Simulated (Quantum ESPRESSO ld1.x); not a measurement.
Am LXXXIV, 12 electrons, occupied as [Ne] 3s2. Calculated with ld1.x of Quantum ESPRESSO 7.5: scalar-relativistic Kohn-Sham, LDA (Slater exchange, VWN5 correlation), spin-polarised, spherical densities, point nucleus.

Radial electron density D(r) = 4 pi r^2 rho(r):

r (bohr),D(r) (e/bohr)
0.0005283,11.56
0.0006557,15.40
0.0008073,20.17
0.001002,26.50
0.001234,34.17
0.001531,43.99
0.001885,55.38
0.002339,69.14
0.00288,83.89
0.003575,99.93
0.004401,114.7
0.005462,127.4
0.006725,134.9
0.008347,136.0
0.01028,130.1
0.01275,119.4
0.0157,110.0
0.01949,108.5
0.024,119.5
0.02978,140.5
0.03667,156.9
0.04551,152.9
0.05603,122.9
0.06954,78.82
0.08562,45.64
0.1063,29.78
0.1308,22.53
0.1624,13.36
0.1999,5.077
0.2481,1.001
0.3055,0.1022
0.3791,0.003889

D(r) has 2 maxima, at r = 0.00771, 0.0397 bohr, and minima at 0.0180 bohr, inside which lie 1.94 electrons.

Timing: the calculation behind this took 0.73 s (wall time) on one thread (processor not recorded).
